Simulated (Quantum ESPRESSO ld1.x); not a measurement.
The numbers below are computed, except where a source is named.
Species: the mendelevium ion Md89+. Configuration: [Ne] 3s2 (the NIST ground configuration).

Code: ld1.x of Quantum ESPRESSO 7.5. Model: Dirac Kohn-Sham, relativistic LDA (MacDonald-Vosko exchange, VWN5 correlation), spin-unpolarised, spherical densities, point nucleus.

Energy parts (eV):
part                    energy
total                  -647515
kinetic                 911931
electron-nucleus      -1595655
Hartree                  39879
exchange-correlation     -3670

Orbitals (lengths in bohr, moments of r in powers of bohr; r(max) is where P^2 peaks):
orbital	occ.	eigenvalue (eV)	<1/r>	r(max)	<r^2>
1s1/2	2	-154687.401	147.2	0.006785	0.0001995
2s1/2	2	-37261.523	38.51	0.04170	0.002828
2p1/2	2	-36466.482	38.18	0.02885	0.001900
2p3/2	4	-30232.595	25.69	0.03882	0.002990
3s1/2	2	-15171.249	14.97	0.1139	0.01633

The highest occupied level is 3s1/2 at -15171.2 eV. The density falls to 0.001 e/bohr^3 at r = 0.37 bohr. For comparison, the ionisation energy in NIST's Atomic Spectra Database is 15200 eV (theoretical). In exact Kohn-Sham theory the highest level is minus the ionisation energy, but local and semilocal functionals leave it too shallow, through self-interaction and a potential that decays too fast; potentials with the right tail come closer.

Run on one thread of a shared host, so times are rough (Intel(R) Xeon(R) Processor @ 2.60GHz): 0.57 s of CPU time, 0.6 s wall, 14 iterations on 2153 mesh points.
